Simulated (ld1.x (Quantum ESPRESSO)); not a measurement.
# PBEsol ultrasoft dataset for Br (Z = 35), scalar-relativistic all-electron reference.

The input file (ld1.x (Quantum ESPRESSO) 7.5):

```
&input
   title='Br', zed=35., rel=1, dft='PBESOL', iswitch=3,
   config='[Ar] 3d10 4s2 4p4.5 4d-2',
   nld=3, rlderiv=1.85, eminld=-4.0, emaxld=5.0, deld=0.02
 /
 &inputp
   pseudotype=3, tm=.true., lloc=2,
   nlcc=.false.,
   which_augfun='PSQ', rmatch_augfun_nc=.true.,
   file_pseudopw='Br.UPF', file_wfcaegen='ae.wfc', file_wfcncgen='nc.wfc', file_beta='beta', file_chi='chi', file_wfcusgen='us.wfc'
 /
5
4S  1  0   2.00   0.00  1.35  1.70  0.0
4S  1  0   0.00   2.15  1.35  1.70  0.0
4P  2  1   4.50   0.00  0.95  1.35  0.0
4P  2  1   0.00  -0.30  0.95  1.35  0.0
4D  3  2  -2.00   0.30  1.25  1.25  0.0
 &test
   configts(1)='4s2 4p4.5'
 /
```

Command:

```bash
ld1.x < Br.in > Br.out
```

Resulting log (shortened: banner, matrices, multipoles, cross overlaps and the repeated all-electron block are left out):

```
Program LD1 v.7.5
     --------------------------- All-electron run ----------------------------

     Br
     scalar relativistic calculation

     atomic number is 35.00
     dft =PBESOL   lsd =0 sic =0 latt =0  beta=0.20 tr2=1.0E-14
     Exchange-correlation= PBESOL
                           (   1   4  10   8   0   0   0)
     mesh =1213 r(mesh) =  98.95369 a.u. xmin = -7.00 dx = 0.01250
     1 Ry =  13.60569312 eV, c = 137.03599908

     n l     nl                  e(Ry)          e(Ha)          e(eV)
     1 0     1S 1( 2.00)      -978.5200      -489.2600    -13313.4423
     2 0     2S 1( 2.00)      -127.6834       -63.8417     -1737.2212
     2 1     2P 1( 6.00)      -112.6926       -56.3463     -1533.2610
     3 0     3S 1( 2.00)       -17.8607        -8.9304      -243.0072
     3 1     3P 1( 6.00)       -13.1291        -6.5645      -178.6303
     3 2     3D 1(10.00)        -5.2978        -2.6489       -72.0802
     4 0     4S 1( 2.00)        -1.8446        -0.9223       -25.0972
     4 1     4P 1( 4.50)        -0.9188        -0.4594       -12.5011

     final scf error:  2.4E-15 reached in  35 iterations

     Etot =   -5209.007714 Ry,   -2604.503857 Ha,  -70872.160430 eV

     Ekin =    5321.260637 Ry,    2660.630318 Ha,   72399.439252 eV
     Encl =  -12551.378784 Ry,   -6275.689392 Ha, -170770.208005 eV
     Eh   =    2201.478089 Ry,    1100.739044 Ha,   29952.635291 eV
     Exc  =    -180.367655 Ry,     -90.183828 Ha,   -2454.026967 eV

     normalization and overlap integrals

     s(1S/1S) =  1.000000  <r> =   0.0428  <r2> =    0.0025  r(max) =   0.0279
     s(2S/2S) =  1.000000  <r> =   0.1897  <r2> =    0.0424  r(max) =   0.1584
     s(2P/2P) =  1.000000  <r> =   0.1655  <r2> =    0.0335  r(max) =   0.1280
     s(3S/3S) =  1.000000  <r> =   0.5519  <r2> =    0.3504  r(max) =   0.4817
     s(3P/3P) =  1.000000  <r> =   0.5644  <r2> =    0.3733  r(max) =   0.4817
     s(3D/3D) =  1.000000  <r> =   0.5904  <r2> =    0.4326  r(max) =   0.4305
     s(4S/4S) =  1.000000  <r> =   1.6543  <r2> =    3.1327  r(max) =   1.4115
     s(4P/4P) =  1.000000  <r> =   2.0243  <r2> =    4.7821  r(max) =   1.6399

     ------------------------ End of All-electron run ------------------------

     --------------------- Generating US pseudopotential ---------------------

      Generating local pot.: lloc=2, matching radius rcloc =   1.2500
      Wfc-us  4S rcutus= 1.681  Estimated cut-off energy=    16.75 Ry
      Wfc-us  4S rcutus= 1.681  Estimated cut-off energy=    63.06 Ry
      Wfc-us  4P rcutus= 1.343  Estimated cut-off energy=    39.62 Ry
      Wfc-us  4P rcutus= 1.343  Estimated cut-off energy=    40.35 Ry

     Q pseudized with Bessel functions
     Expected ecutrho=     275.9989 due to l1=  1   l2=  1

     ------------------- End of pseudopotential generation -------------------

     Computing logarithmic derivative in   1.84674
     Computing logarithmic derivative in   1.84674
     Computing the partial wave expansion
     R is outside the sphere for l=    0 j= 0.00
     R is outside the sphere for l=    0 j= 0.00
     R is outside the sphere for l=    1 j= 0.00
     R is outside the sphere for l=    1 j= 0.00
       no projector for channel:   2

     ---------------------- Testing the pseudopotential ----------------------

     Br
     scalar relativistic calculation

     atomic number is 35.00   valence charge is  7.00
     dft =PBESOL   lsd =0 sic =0 latt =0  beta=0.20 tr2=1.0E-14
     mesh =1213 r(mesh) =  98.95369 xmin = -7.00 dx = 0.01250

     n l     nl             e AE (Ry)        e PS (Ry)    De AE-PS (Ry)
     1 0     4S   1( 2.00)       -1.84461       -1.84462        0.00001
     2 1     4P   1( 4.50)       -0.91882       -0.91882        0.00000

     eps = 4.6E-15  iter =  7

     Etot =   -5209.007714 Ry,   -2604.503857 Ha,  -70872.160430 eV
     Etotps =   -26.434209 Ry,     -13.217104 Ha,    -359.655732 eV

     Ekin =       8.520573 Ry,       4.260287 Ha,     115.928305 eV
     Encl =     -61.318175 Ry,     -30.659088 Ha,    -834.276274 eV
     Ehrt =      20.025875 Ry,      10.012938 Ha,     272.465914 eV
     Ecxc =      -4.744617 Ry,      -2.372309 Ha,     -64.553808 eV
     Epseu=      11.082135 Ry,       5.541068 Ha,     150.780130 eV

     ---------------------- End of pseudopotential test ----------------------
```

Note: ghost state, extra bound levels that the all-electron valence spectrum of the same l lacks: p at -239.0 eV (s not tested). A true bound ghost makes a file unfit for plane-wave use. Its overlap operator is not positive definite in a basis up to 400 Ry (lowest eigenvalue s -0.88), so the file is unfit for use: the generalised eigenproblem breaks down once the basis is large enough, and its test numbers describe a broken file.

Generation and configuration tests took about 1.4 s on one core of a shared server CPU.
